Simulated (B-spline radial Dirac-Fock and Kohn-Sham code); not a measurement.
Method: multi-electron Dirac-Fock with separately optimised hole states, Breit and Lamb-shift corrections added in first order. Computed with a B-spline atomic structure program. Correlation and solid-state effects are left out.

Q: Identify the element and charge state from the binding energies below (tabulated ground configuration; the least bound level is included).

```tsv
level	binding energy (eV)
1s	8348.0
2s	1028.2
2p1/2	887.6
2p3/2	870.5
3p1/2	88.08
3p3/2	85.96
3d	16.61
```

A: Ni⁺: Z = 28 with 27 electrons, [Ar] 3d9. The hydrogen-like estimate √(E/Ry) = 24.8 for the K level lies 3.2 below Z; the outermost level, at 16.61 eV, points to the charge.

Q: Identify the element and charge state from the binding energies below (tabulated ground configuration; the least bound level is included).

| level | binding energy (eV) |
| --- | --- |
| K | 133631.9 |
| L1 | 31956.6 |
| L2 | 31200.2 |
| L3 | 26628.8 |
| M1 | 13002.3 |

A: Am⁸³⁺: Z = 95 with 12 electrons, [Ne] 3s2. The hydrogen-like estimate √(E/Ry) = 99.1 for the K level lies 4.1 above Z (screening lowers it, relativity raises it); the outermost level, at 13002.3 eV, points to the charge.

Q: Identify the element and charge state from the binding energies below (tabulated ground configuration; the least bound level is included).

```
level  binding energy (eV)
   L1              16733.4
   M1               4711.6
   M3               3923.8
   M5               3339.6
   N3               1439.5
   N5               1200.9
 N6,7                931.4
```

A: Pb²⁷⁺: Z = 82 with 55 electrons, [Kr] 4d10 4f9.

Q: Identify the element and charge state from the binding energies below (tabulated ground configuration; the least bound level is included).

| level | binding energy (eV) |
| --- | --- |
| K | 69877.7 |
| L1 | 12461.8 |
| M2 | 2929.9 |
| N4 | 594.3 |
| N5 | 581.2 |
| N6,7 | 364.3 |
| O1 | 359.7 |

A: W¹⁵⁺: Z = 74 with 59 electrons, [Kr] 4d10 4f11 5s2. The hydrogen-like estimate √(E/Ry) = 71.7 for the K level lies 2.3 below Z (screening lowers it, relativity raises it); the outermost level, at 359.7 eV, points to the charge.
